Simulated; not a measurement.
Species: S2 (charge 0, closed-shell singlet, run spin-restricted; this is an excited state, as the ground state of S2 is a triplet). SMILES: S=S
Geometry: optimised at B3LYP-D3(BJ)/def2-TZVP.

Property: vertical ionisation energy (from this excited singlet to the doublet state of charge +1; each state is the SCF solution reached for its spin; the UHF <S^2> is 1.41 for the doublet (pure: 0.75); for the doublet T1 is 0.088; for the singlet the Hartree-Fock reference is unstable and T1 is 0.014), in eV. Correlated levels leave the core frozen; radicals and triplets are spin-unrestricted; no spin-orbit term is included. No relativistic terms. CBS marks a two-point X^-3 extrapolation of the correlation energy; Hartree-Fock from the larger set.

```csv
level,program,vertical ionisation energy (eV)
B3LYP/def2-TZVPD,unnamed code,8.69
```

Q: What does CCSD(T)/CBS(aug-cc-pV(T+d)Z,aug-cc-pV(Q+d)Z) give?

A: 8.87 eV
